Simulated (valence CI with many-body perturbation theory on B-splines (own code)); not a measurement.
# Ds¹⁰³⁺ in brief

Calculated by valence CI with perturbative core correlation (CI+MBPT): five valence electrons over a frozen Dirac-Fock core [He], a basis of 9 s, 9 p, 8 d, 6 f, 3 g, 1 h functions for each j, with the one-electron correlation potential Σ1 (screened to all orders), the two-electron term Σ2, the three-electron term Σ3, Breit, model QED; selected single and double excitations, second order for the rest, scaled by the run's own slope (own B-spline code, finite nucleus).

The last digits are not significant, and no measured levels were compared; by estimate large intervals hold to a few tenths of a per cent, small ones and those within an open d or f shell to about a per cent. Among the levels kept, up to 2400 cm⁻¹ of a level comes from second order outside the variational space, and about a tenth of that is noise between levels of different J, which matters for small intervals.

Levels are named by their leading jj configuration (3d3/2^4 stands for four electrons in 3d with j = 3/2), which in mixed levels can hold well under half, so a name can repeat and another be missing.

Rates and lifetimes use the calculated energies. Strong lines usually hold to 10 to 20 %, long lifetimes can be off by a factor of two.

Task: What is the ground level?

Result: (2s^2 2p1/2^2 2p3/2) J=3/2, composition 50 % 2s²2p³ ²P° + 28 % 2s²2p³ ²D° + 23 % 2s²2p³ ⁴S°, g = 1.254.

Task: What is the ionisation energy?

Result: 39060 eV; NIST lists 39100 ± 500 eV (theoretical).

Task: How well does LS coupling describe the low levels?

Result: Among the lowest 20 levels the leading LS term, summed over configurations, holds 61 % on average. For single configurations the figures are 61 % in LS and 100 % in jj coupling. Terms mix most in the J = 3/2 level at 21640 eV, where the leading one holds 37 %.

Task: Where does the other parity begin?

Result: At (2s 2p1/2^2 2p3/2^2) J=5/2, 10677 eV.

Task: Among levels below 30489 eV, which E1 lines absorb most strongly from the ground level?

Result: to (2s^2 2p1/2^2 3d5/2) J=5/2 at 0.05537 nm, f = 0.527; to (2s 2p1/2^2 2p3/2^2) J=3/2 at 0.1140 nm, f = 0.293; to (2s 2p1/2^2 2p3/2 3p1/2) J=5/2 at 0.04226 nm, f = 0.136.

Task: What are the static dipole polarisabilities of the lowest levels?

Result: (2s^2 2p1/2^2 2p3/2) J=3/2 5.48e-06 (tensor 6.5e-07) bohr³, of which the core gives 2.52e-08.

Cost: the run behind this needed 18 s (wall time) on one thread of Arm Neoverse V2. The host was shared with other jobs.
